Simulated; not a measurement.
Computed with an electronic-structure code on PBE0-D4/def2-TZVP structures; ΔE is electronic, products minus reactants. CCSD(T)/CBS adds triple-zeta CCSD(T) − MP2 to the extrapolated MP2 energy (def2 sets, frozen cores). This one scheme is used for every species. For Ga outer-core shells are correlated without core-valence functions, which leaves a few kJ/mol of doubt a bond. Scalar relativity is left out up to krypton. Each species was taken in one conformer, which may not be the lowest.

`[GaH2][NH]B1CS1` + NH₃ → `NB1CS1` + `[NH2][GaH2]`  (ligand exchange at a B–N bond)

| level | ΔE (kJ/mol) |
| --- | --- |
| MP2/def2-SVP | -0.2 |
| HF/def2-QZVPP | -0.4 |

Q: What does CCSD(T)/CBS give? (An estimate is asked.)

A: The calculation gave: +3.0 kJ/mol. The listed levels differ from it by -3.2, -3.4 kJ/mol.

Largest T1 diagnostic among the species: 0.014.

In def2-TZVPP, CCSD(T) changes the Hartree–Fock value by +5.2 kJ/mol (the triples alone add +1.3 kJ/mol) and MP2 changes it by +6.1 kJ/mol. Leaving LDA and LC-ωPBE aside and taking each functional with its dispersion term where it has one, the values, not all of them listed here, spread over 5.5 kJ/mol, from CAM-B3LYP-D4 to BHLYP-D4. LDA lies −4.8 kJ/mol from PBE without D4.

CCSD(T)/CBS has its own doubt, a few kJ/mol and more with outer-core shells, so smaller differences from it don't rank the levels.

Wall-clock times of runs on species here (4 to 10 atoms): CCSD(T)/def2-SVP single point (4 runs), 0.5 to 11 s each on 2 to 4 threads; PBE0-D4/def2-TZVP vibrational analysis (4 runs), 7.5 s to 2.6 min each on 2 to 4 threads, plus one NVIDIA H100 GPU for one of the runs. They ran on various AMD EPYC and Arm Neoverse processors. The hosts and some GPUs were shared, and the program was a development build.
